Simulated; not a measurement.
Species: the astatine ion At40+. Configuration: [Kr] 4d9.

All-electron calculation, non-relativistic Kohn-Sham, LDA (Slater exchange, Perdew-Wang correlation), spin-unpolarised, spherical densities, point nucleus; relativity is left out, which matters for an element this heavy. Program: a radial shooting solver on a logarithmic mesh with Libxc functionals.

Energy parts (eV):
total: -552320.60
kinetic: 552205.45
electron-nucleus: -1230300.12
Hartree: 134030.97
exchange-correlation: -8256.89

Orbitals (lengths in bohr, moments of r in powers of bohr; r(max) is where P^2 peaks):
orbital  occ.  eigenvalue (eV)      <r>       <r^4>   r(max)
1s          2        -86812.96  0.01781   4.521e-07  0.01182
2s          2        -16192.15  0.07478  0.00007176  0.06413
2p          6        -15679.67  0.06312  0.00004469  0.04966
3s          2        -5201.434   0.1858    0.002268   0.1737
3p          6        -4960.117   0.1765    0.001977   0.1630
3d         10        -4510.917   0.1535    0.001277   0.1275
4s          2        -2296.610   0.3741     0.03410   0.3662
4p          6        -2187.910   0.3707     0.03386   0.3615
4d          9        -1991.321   0.3595     0.03190   0.3451

The highest occupied level is 4d at -1991.3 eV. The electron density at the nucleus is 4.415e+05 e/bohr^3. Virial ratio -V/T = 2.00021.

Timing: the calculation behind this took 0.09 s on one thread (processor not recorded).
